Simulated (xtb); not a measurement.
xtb input (GFN1-xTB):

```bash
xtb mol.xyz --gfn 1 --opt tight --chrg 0 --uhf 0
```
mol.xyz:
```
3

Se    -0.00124381     0.05708994     0.00093953
H     -1.02995211    -0.99348070    -0.01282780
H      1.07224155    -0.94757714    -0.01911605
```

Output:

```
-----------------------------------------------------------
     |                   =====================                   |
     |                           x T B                           |
     |                   =====================                   |
     |                         S. Grimme                         |
     |          Mulliken Center for Theoretical Chemistry        |
     |                    University of Bonn                     |
      -----------------------------------------------------------

   xtb is free software: you can redistribute it and/or modify it under
   the terms of the GNU Lesser General Public License as published by
   the Free Software Foundation, either version 3 of the License, or
   (at your option) any later version.

   xtb is distributed in the hope that it will be useful,
   but WITHOUT ANY WARRANTY; without even the implied warranty of
   MERCHANTABILITY or FITNESS FOR A PARTICULAR PURPOSE.  See the
   GNU Lesser General Public License for more details.

   Cite this work as:
   * C. Bannwarth, E. Caldeweyher, S. Ehlert, A. Hansen, P. Pracht,
     J. Seibert, S. Spicher, S. Grimme, WIREs Comput. Mol. Sci., 2020, 11,
     e01493. DOI: 10.1002/wcms.1493

   for GFN2-xTB:
   * C. Bannwarth, S. Ehlert and S. Grimme., J. Chem. Theory Comput., 2019,
     15, 1652-1671. DOI: 10.1021/acs.jctc.8b01176
   for GFN1-xTB:
   * S. Grimme, C. Bannwarth, P. Shushkov, J. Chem. Theory Comput., 2017,
     13, 1989-2009. DOI: 10.1021/acs.jctc.7b00118
   for GFN0-xTB:
   * P. Pracht, E. Caldeweyher, S. Ehlert, S. Grimme, ChemRxiv, 2019, preprint.
     DOI: 10.26434/chemrxiv.8326202.v1
   for GFN-FF:
   * S. Spicher and S. Grimme, Angew. Chem. Int. Ed., 2020, 59, 15665-15673.
     DOI: 10.1002/anie.202004239

   for ALPB and GBSA implicit solvation:
   * S. Ehlert, M. Stahn, S. Spicher, S. Grimme, J. Chem. Theory Comput.,
     2021, 17, 4250-4261. DOI: 10.1021/acs.jctc.1c00471

   for ddCOSMO and CPCM-X implicit solvation:
   * M. Stahn, S. Ehlert, S. Grimme, J. Phys. Chem. A,
     2023, XX, XXXX-XXXX. DOI: 10.1021/acs.jpca.3c04382

   for DFT-D4:
   * E. Caldeweyher, C. Bannwarth and S. Grimme, J. Chem. Phys., 2017,
     147, 034112. DOI: 10.1063/1.4993215
   * E. Caldeweyher, S. Ehlert, A. Hansen, H. Neugebauer, S. Spicher,
     C. Bannwarth and S. Grimme, J. Chem. Phys., 2019, 150, 154122.
     DOI: 10.1063/1.5090222
   * E. Caldeweyher, J.-M. Mewes, S. Ehlert and S. Grimme, Phys. Chem. Chem. Phys.
     2020, 22, 8499-8512. DOI: 10.1039/D0CP00502A

   for sTDA-xTB:
   * S. Grimme and C. Bannwarth, J. Chem. Phys., 2016, 145, 054103.
     DOI: 10.1063/1.4959605

   in the mass-spec context:
   * V. Asgeirsson, C. Bauer and S. Grimme, Chem. Sci., 2017, 8, 4879.
[...]
        13                          0.8645719              23.5262
      -------------------------------------------------------------
                  HL-Gap            0.2206667 Eh            6.0046 eV
             Fermi-level           -0.2627946 Eh           -7.1510 eV

 SCC (total)                   0 d,  0 h,  0 min,  0.002 sec
 SCC setup                      ...        0 min,  0.000 sec (  4.791%)
 Dispersion                     ...        0 min,  0.000 sec (  1.697%)
 classical contributions        ...        0 min,  0.000 sec (  0.617%)
 integral evaluation            ...        0 min,  0.001 sec ( 34.159%)
 iterations                     ...        0 min,  0.000 sec ( 21.108%)
 molecular gradient             ...        0 min,  0.001 sec ( 31.802%)
 printout                       ...        0 min,  0.000 sec (  4.805%)

         :::::::::::::::::::::::::::::::::::::::::::::::::::::
         ::                     SUMMARY                     ::
         :::::::::::::::::::::::::::::::::::::::::::::::::::::
         :: total energy              -4.420593906950 Eh    ::
         :: gradient norm              0.000073129370 Eh/a0 ::
         :: HOMO-LUMO gap              6.004647794259 eV    ::
         ::.................................................::
         :: SCC energy                -4.434170288638 Eh    ::
         :: -> electrostatic           0.000410812017 Eh    ::
         :: repulsion energy           0.013896709525 Eh    ::
         :: dispersion energy         -0.000320327838 Eh    ::
         :: halogen bond corr.         0.000000000000 Eh    ::
         :: add. restraining           0.000000000000 Eh    ::
         :: total charge              -0.000000000000 e     ::
         :::::::::::::::::::::::::::::::::::::::::::::::::::::

           -------------------------------------------------
          |                Property Printout                |
           -------------------------------------------------

    * Orbital Energies and Occupations

         #    Occupation            Energy/Eh            Energy/eV
      -------------------------------------------------------------
         1        2.0000           -0.8537081             -23.2306
         2        2.0000           -0.4983556             -13.5609
         3        2.0000           -0.4750022             -12.9255
         4        2.0000           -0.3731279             -10.1533 (HOMO)
         5                         -0.1524612              -4.1487 (LUMO)
         6                         -0.1238953              -3.3714
         7                         -0.0705045              -1.9185
         8                         -0.0627520              -1.7076
         9                         -0.0225119              -0.6126
        10                         -0.0225119              -0.6126
        11                         -0.0225119              -0.6126
        12                          0.3414309               9.2908
        13                          0.8645719              23.5262
      -------------------------------------------------------------
                  HL-Gap            0.2206667 Eh            6.0046 eV
             Fermi-level           -0.2627946 Eh           -7.1510 eV

  Mulliken/CM5 charges         n(s)   n(p)   n(d)
     1Se   -0.07881 -0.18350   1.923  4.180 -0.024
     2H     0.03940  0.09175   0.961  0.000  0.000
     3H     0.03940  0.09175   0.961  0.000  0.000

Wiberg/Mayer (AO) data.
largest (>0.10) Wiberg bond orders for each atom

 ---------------------------------------------------------------------------
     #   Z sym  total        # sym  WBO       # sym  WBO       # sym  WBO
 ---------------------------------------------------------------------------
     1  34 Se   2.002 --     2 H    1.001     3 H    1.001
     2   1 H    1.002 --     1 Se   1.001
     3   1 H    1.002 --     1 Se   1.001
 ---------------------------------------------------------------------------

Topologies differ in total number of bonds
Writing topology from bond orders to xtbtopo.mol

 dipole moment from electron density (au)
     X       Y       Z
   0.0038  -0.1740  -0.0029  total (Debye):    0.442

           -------------------------------------------------
          |                Geometry Summary                 |
           -------------------------------------------------

      molecular mass/u    :       80.9752701
   center of mass at/Å    :       -0.0003294       0.0151178       0.0002488
  moments of inertia/u·Å² :        0.1975357E+01   0.2173683E+01   0.4149041E+01
rotational constants/cm⁻¹ :        0.8533966E+01   0.7755330E+01   0.4063019E+01

 * 2 selected distances

     #   Z          #   Z                                           value/Å
     1  34 Se       2   1 H                                       1.4433275 (max)
     1  34 Se       3   1 H                                       1.4433275 (min)

 * 1 distinct bonds (by element types)

   Z      Z             #   av. dist./Å        max./Å        min./Å
   1 H   34 Se          2     1.4433275     1.4433275     1.4433275
Note: The following floating-point exceptions are signalling: IEEE_DENORMAL
normal termination of xtb

optimized geometry written to: xtbopt.xyz

           -------------------------------------------------
          | TOTAL ENERGY               -4.420593906950 Eh   |
          | GRADIENT NORM               0.000073129370 Eh/α |
          | HOMO-LUMO GAP               6.004647794259 eV   |
           -------------------------------------------------

------------------------------------------------------------------------
------------------------------------------------------------------------
 total:
 SCF:
 ANC optimizer:
```
